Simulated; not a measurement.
Relaxation of PtO (multiplicity 1). Method: B3LYP (VWN5)/def2-TZVP with def2 ECPs, unrestricted as run.

Input:
```yaml
crystal:
  periodic: [false, false, false]
  atoms:
    - { symbol: Pt, position_ang: [-0.0142, -0.0203, -0.9298] }
    - { symbol: O, position_ang: [0.0142, 0.0203, 0.9298] }
basis:
  gaussian: { orbitals: def2-TZVP }
hamiltonian:
  xc: b3lyp5
magnetization:
  spin_polarized: true
  initial_magnetization: 0
relax:
  f_tol: 0.004
  max_steps: 150
  escape_saddle: false
```

Output:

```
[...]
integrals: 0.01 GiB planned
565 factors; their error is unknown
mean field: 0.20 GiB planned
mean field evaluation 1: about -5277.8721 eV, gradient 5.2e1 eV
mean field evaluation 2: about -5088.8203 eV, gradient 1.5e2 eV
mean field evaluation 4: about -5287.3885 eV, gradient 1.9e1 eV
mean field evaluation 8: about -5279.4985 eV, gradient 4.8e1 eV
mean field evaluation 16: about -5289.9340 eV, gradient 3.5e-1 eV
mean field evaluation 32: about -5280.3587 eV, gradient 1.5e2 eV
mean field evaluation 64: about -5290.8403 eV, gradient 6.6e-3 eV
mean field evaluation 96: about -5289.8639 eV, gradient 1.5e1 eV
mean field evaluation 128: about -5290.5098 eV, gradient 7.4e-2 eV
mean field evaluation 160: about -5281.5981 eV, gradient 4.3e1 eV
mean field evaluation 192: about -5290.0796 eV, gradient 1.8e-1 eV
mean field evaluation 224: about -5290.2089 eV, gradient 2.7e0 eV
mean field evaluation 256: about -5290.4716 eV, gradient 5.7e0 eV
mean field -5290.84031149 eV, -194.4347951868 hartree, gradient 2.0e-5 eV, S^2 1.015902; 22 other end points of the search recorded, 0 dependent functions left out
the calculation of the forces begins
reference -5290.84048366 eV, -194.4348015139 hartree; 13, 13 occupied and 58, 58 virtual orbitals, 565 factors
relax step   1: F+E_penalty+E_count = -5290.84031149 eV  Δ(F+E_penalty+E_count) = +0.000e0 eV  max|allowed force component| = 3.369e0 eV/Å  Δτ_max = 0.0000 Å  (790 SCF iters, accepted)
these checks for a lower state are left out or cut short: starts, cluster_reference, orbital_swaps, neighbouring_geometries, increment
integrals: 0.01 GiB planned
565 factors; their error is unknown
mean field: 0.20 GiB planned
mean field -5291.06378186 eV, -194.4430075714 hartree, gradient 2.3e-5 eV, S^2 1.012649; 0 other end points of the search recorded, 0 dependent functions left out
the calculation of the forces begins
reference -5291.06395331 eV, -194.4430138723 hartree; 13, 13 occupied and 58, 58 virtual orbitals, 565 factors
relax step   2: F+E_penalty+E_count = -5291.06378186 eV  Δ(F+E_penalty+E_count) = -2.235e-1 eV  max|allowed force component| = 1.018e0 eV/Å  Δτ_max = 0.0481 Å  (47 SCF iters, accepted)
these checks for a lower state are left out or cut short: starts, cluster_reference, orbital_swaps, neighbouring_geometries, increment
integrals: 0.01 GiB planned
565 factors; their error is unknown
mean field: 0.20 GiB planned
mean field evaluation 288: about -5291.0785 eV, gradient 6.1e-6 eV
mean field -5291.07847875 eV, -194.4435476724 hartree, gradient 6.1e-6 eV, S^2 1.011813; 0 other end points of the search recorded, 0 dependent functions left out
the calculation of the forces begins
reference -5291.07864999 eV, -194.4435539652 hartree; 13, 13 occupied and 58, 58 virtual orbitals, 565 factors
relax step   3: F+E_penalty+E_count = -5291.07847875 eV  Δ(F+E_penalty+E_count) = -1.470e-2 eV  max|allowed force component| = 6.866e-2 eV/Å  Δτ_max = 0.0132 Å  (44 SCF iters, accepted)
these checks for a lower state are left out or cut short: starts, cluster_reference, orbital_swaps, neighbouring_geometries, increment
integrals: 0.01 GiB planned
565 factors; their error is unknown
mean field: 0.20 GiB planned
mean field -5291.07853902 eV, -194.4435498873 hartree, gradient 7.6e-6 eV, S^2 1.011760; 0 other end points of the search recorded, 0 dependent functions left out
the calculation of the forces begins
reference -5291.07871024 eV, -194.4435561795 hartree; 13, 13 occupied and 58, 58 virtual orbitals, 565 factors
relax step   4: F+E_penalty+E_count = -5291.07853902 eV  Δ(F+E_penalty+E_count) = -6.027e-5 eV  max|allowed force component| = 1.139e-3 eV/Å  Δτ_max = 0.0009 Å  (42 SCF iters, accepted)
integrals: 0.01 GiB planned
565 factors; their error is unknown
mean field: 0.20 GiB planned
mean field evaluation 320: about -5290.3146 eV, gradient 1.0e0 eV
mean field evaluation 352: about -5291.0785 eV, gradient 1.4e-2 eV
mean field evaluation 384: about -5291.0785 eV, gradient 2.3e-4 eV
mean field evaluation 416: about -5291.0785 eV, gradient 9.8e-6 eV
mean field evaluation 448: about -5290.0859 eV, gradient 1.5e0 eV
mean field evaluation 480: about -5290.1604 eV, gradient 2.0e-5 eV
mean field evaluation 512: about -5290.5557 eV, gradient 9.4e-1 eV
mean field -5291.07853902 eV, -194.4435498873 hartree, gradient 7.6e-6 eV, S^2 1.011760; 15 other end points of the search recorded, 0 dependent functions left out
the calculation of the forces begins
reference -5291.07871024 eV, -194.4435561795 hartree; 13, 13 occupied and 58, 58 virtual orbitals, 565 factors
Total energy: -5291.07871024 eV, -194.4435561795 hartree
Atom 0 at    -0.013251    -0.018943    -0.867631 Å, force     0.000017     0.000025     0.001139 eV/Å
Atom 1 at     0.013251     0.018943     0.867631 Å, force    -0.000017    -0.000025    -0.001139 eV/Å
Dipole moment:    -0.008802    -0.012583    -0.576352 e Å
```

Vibrations at the relaxed geometry, end of the output:

```
the calculation of the forces begins
reference -5291.07858477 eV, -194.4435515685 hartree; 13, 13 occupied and 58, 58 virtual orbitals, 565 factors
these checks for a lower state are left out or cut short: stability, starts, cluster_reference, orbital_swaps, neighbouring_geometries, increment
integrals: 0.01 GiB planned
565 factors; their error is unknown
mean field: 0.20 GiB planned
mean field -5291.07841796 eV, -194.4435454382 hartree, gradient 1.4e-6 eV, S^2 1.011682; 0 other end points of the search recorded, 0 dependent functions left out
the calculation of the forces begins
reference -5291.07858916 eV, -194.4435517296 hartree; 13, 13 occupied and 58, 58 virtual orbitals, 565 factors
Total energy: -5291.07871008 eV, -194.4435561734 hartree
Atom 0 at    -0.013250    -0.018943    -0.867631 Å, force     0.000017     0.000025     0.001138 eV/Å
Atom 1 at     0.013250     0.018943     0.867631 Å, force    -0.000017    -0.000025    -0.001138 eV/Å
Dipole moment:    -0.008802    -0.012583    -0.576352 e Å
Vibrations: 851.20 cm⁻¹, zero-point energy 0.052768 eV
```

Outcome: the intended bonds are there; minimum. With <S²> = 1.01, this M_S = 0 solution mixes singlet and triplet and is not a pure singlet. Spin–orbit coupling is left out, which matters for heavy atoms. At this level the state lies 7.49 kcal/mol above the end found at multiplicity 3. Bonds are judged by distance (1.2 times the sum of covalent radii, 1.32 for bridging hydrogen, 1.5 where pieces are held stiffly; atoms across a flat four-ring of two O, N, S or halogen bridges, and doubly bridged s-block atoms, are not joined).
